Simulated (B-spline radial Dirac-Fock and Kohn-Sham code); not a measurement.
# L2 emission of No⁵⁺

System: nobelium as No⁵⁺ in the configuration 1s2 2s2 2p6 3s2 3p6 3d10 4s2 4p6 4d10 4f14 5s2 5p6 5d10 5f11 6s2 6p6.

The run's input, task.json:

```json
{"items": [{
  "Z": 102,
  "q": 5,
  "cfg": [[1, 0, 2], [2, 0, 2], [2, 1, 6], [3, 0, 2], [3, 1, 6], [3, 2, 10], [4, 0, 2], [4, 1, 6], [4, 2, 10], [4, 3, 14], [5, 0, 2], [5, 1, 6], [5, 2, 10], [5, 3, 11], [6, 0, 2], [6, 1, 6]],
  "A": 259,
  "rrms": 5.8989,
  "do": ["binding", "quiet", "decay"],
  "holes": ["K", "L1", "L2", "L3", "M1", "M2", "M3", "M4", "M5", "N1", "N2", "N3", "N4", "N5", "N6", "N7"]
}]}
```

Launch: `python xray_run.py task.json out`

Method: independent-particle rates on relativistic LDA orbitals of the hole state (multipoles up to L = 3, Coulomb Auger matrix elements, transition energies from Dirac-Fock). Computed with a radial B-spline solver.

| line | multipole | energy (eV) | width (meV) | share (%) |
| --- | --- | --- | --- | --- |
| Lη (L2-M1) | E1 | 20570.7 | 153 | 2.15 |
| L2-M3 | E2 | 22542.9 | 9.39 | 0.132 |
| Lβ1 (L2-M4) | E1 | 23224.4 | 5270 | 74.2 |
| Lγ5 (L2-N1) | E1 | 26151.9 | 43.4 | 0.611 |
| L2-N3 | E2 | 26781.6 | 3.06 | 0.0432 |
| Lγ1 (L2-N4) | E1 | 27106.5 | 1290 | 18.2 |
| L2-N6 | E2 | – | 10.4 | 0.147 |
| L2-O1 | E1 | 27762.2 | 12.3 | 0.174 |
| Lγ6 (L2-O4) | E1 | 28091.9 | 295 | 4.16 |
| L2-P1 | E1 | 28196.9 | 2.73 | 0.0385 |

The listed lines hold 99.9 % of the radiative rate. A dash stands for an energy that rests on an unreliable hole state. The radiative width is 7.09 eV in the length form and 7.29 eV in the velocity form; the two differ because the transition energies are not eigenvalue differences of the potential that gave the orbitals.
